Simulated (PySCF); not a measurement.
C2H2Cl2, charge +1, multiplicity 2. Atoms are numbered in the order given.

```xyz
6

Cl    -0.0561     2.0990     0.0000
C      0.4625     0.5263     0.0000
C     -0.4625    -0.5263     0.0000
Cl     0.0561    -2.0990     0.0000
H      1.5472     0.3494     0.0000
H     -1.5472    -0.3494     0.0000
```
Charge +1, spin multiplicity 2.

Geometry: r2SCAN-D4/def2-SVP. The multiplicity is an assumed one; other spin states were not compared.

These are PySCF with TDA-B3LYP/def2-SVPD values and carry that method's errors.

Vertical excitations. Isolated molecule, no solvent.

Computed lowest excited states:
```json
[
 {"state": "root 1", "energy (eV)": "2.12", "λ (nm)": "584", "f": "0.000", "main pairs": "β HOMO→LUMO 99 %"},
 {"state": "root 2", "energy (eV)": "2.40", "λ (nm)": "517", "f": "0.000", "main pairs": "β HOMO−1→LUMO 99 %"},
 {"state": "root 3", "energy (eV)": "3.64", "λ (nm)": "341", "f": "0.087", "main pairs": "α HOMO→LUMO 16 %, β HOMO−2→LUMO 81 %"},
 {"state": "root 4", "energy (eV)": "4.67", "λ (nm)": "265", "f": "0.000", "main pairs": "α HOMO−3→LUMO 8 %, β HOMO−3→LUMO 90 %"},
 {"state": "root 5", "energy (eV)": "4.98", "λ (nm)": "249", "f": "0.413", "main pairs": "α HOMO→LUMO 77 %, β HOMO−2→LUMO 13 %"},
 {"state": "root 6", "energy (eV)": "5.04", "λ (nm)": "246", "f": "0.000", "main pairs": "β HOMO−4→LUMO 98 %"},
 {"state": "root 7", "energy (eV)": "5.58", "λ (nm)": "222", "f": "0.000", "main pairs": "α HOMO−1→LUMO 99 %"},
 {"state": "root 8", "energy (eV)": "5.90", "λ (nm)": "210", "f": "0.000", "main pairs": "α HOMO−2→LUMO 98 %"},
 {"state": "root 9", "energy (eV)": "6.52", "λ (nm)": "190", "f": "0.000", "main pairs": "β HOMO→LUMO+1 97 %"},
 {"state": "root 10", "energy (eV)": "6.60", "λ (nm)": "188", "f": "0.002", "main pairs": "β HOMO−5→LUMO 89 %"}
]
```
Unrestricted roots are not spin-pure.
